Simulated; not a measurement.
Consider the redistribution: `[OH][Ga]([F])[SH]` + `C[S][Zn][Cl]` → `[F][Ga]([SH])[Cl]` + `C[S][Zn][OH]`.

Gas-phase electronic energies from the program, PBE0-D4/def2-TZVP geometries. CCSD(T)/CBS is the MP2 limit (def2-TZVPP, def2-QZVPP) plus CCSD(T) − MP2 in def2-TZVPP, frozen cores. Functionals use def2-TZVPP. For Ga outer-core shells are correlated without core-valence functions, which leaves a few kJ/mol of doubt a bond. Scalar relativity is left out up to krypton. Each species was taken in one conformer, which may not be the lowest.

```
             level  ΔE (kcal/mol)
           PBE0-D4            9.5
            B2PLYP            9.3
     HF/def2-TZVPP           12.9
SCS-MP2/def2-QZVPP            9.7
```

What does CCSD(T)/CBS give? (An estimate is asked.)

The calculation gave: +10.1 kcal/mol. The listed levels differ from it by -0.6, -0.8, 2.8, -0.4 kcal/mol.

Largest T1 diagnostic among the species: 0.015.

In def2-TZVPP, CCSD(T) changes the Hartree–Fock value by −3.4 kcal/mol (the triples alone add −0.5 kcal/mol) and MP2 changes it by −3.9 kcal/mol. From PBE to PBE0 (25 % exact exchange), in def2-TZVPP and without D4, ΔE moves by +1.4 kcal/mol.

CCSD(T)/CBS has its own doubt, a few kJ/mol and more with outer-core shells, so smaller differences from it don't rank the levels.

Wall times of runs on species here (5 to 8 atoms): PBE0-D4/def2-TZVPP single point (4 runs), 1.9 to 6 s each; PBE0-D4/def2-TZVP vibrational analysis (2 runs), 54 s to 2.7 min each. They ran on 2 to 4 threads of various AMD EPYC and Intel Xeon processors (where recorded). Some hosts were shared, and the program was a development build.
